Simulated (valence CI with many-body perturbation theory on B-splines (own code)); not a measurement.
## Hs45+: what the settings do

Computed by configuration interaction combined with many-body perturbation theory (CI+MBPT): three valence electrons over a frozen Dirac-Fock core [Kr] 4d10 4f14, radial functions for each j: 6 s, 6 p, 5 d, 3 f, 1 g, with the one-electron correlation potential Σ1 (screened to all orders), the two-electron term Σ2, the three-electron term Σ3, Breit, model QED; selected single and double excitations, second order for the rest, scaled by the run's own slope (own B-spline code, finite nucleus).

The last digits are not significant, and no measured levels were compared; by estimate large intervals hold to a few tenths of a per cent, small ones and those within an open d or f shell to about a per cent. The list stops below the first excitations out of the core. The start configuration was taken from a lighter ion of the sequence.

The reference run has the lowest level (5s^2 5p1/2) J=1/2 and an ionisation energy of 2017.26 eV. Its largest variational space holds 1666 state functions.

Levels are named by their leading jj configuration (3d3/2^4 stands for four electrons in 3d with j = 3/2), which in mixed levels can hold well under half, so a name can repeat and another be missing. Letters in brackets count levels of one name in rising energy.

Changed runs:
A. QED terms on → off
B. scale of Σ1 1 → 0.9
C. scale of Σ2 1 → 0.8
D. scale of Σ1 1 → 0 (bad on purpose)

Excitation energies of the reference run in cm⁻¹, and shifts in cm⁻¹:

```
                     Level  Reference       A      B      C      D
        (5s 5p1/2^2) J=1/2     836680  +12507    +70   -150   +691
        (5s^2 5p3/2) J=3/2    1724640     -99   -837   -628  -8360
(5s 5p1/2 5p3/2) J=3/2 [a]    2466870  +12355   -762  -2178  -7618
    (5s 5p1/2 5p3/2) J=5/2    2526140  +12317   -766  -1356  -7661
(5s 5p1/2 5p3/2) J=3/2 [b]    2597610  +12164   -771    +46  -7703
    (5s 5p1/2 5p3/2) J=1/2    2602820  +12294   -766   +785  -7661
    Ionisation energy (eV)    2017.26   +0.33  -0.35  -0.12  -3.53
```

Cost: 5 timed runs behind this took 60 to 71 s of wall time each (median 70 s), on one thread of Arm Neoverse V2. The hosts were shared with other jobs, which can slow a run.
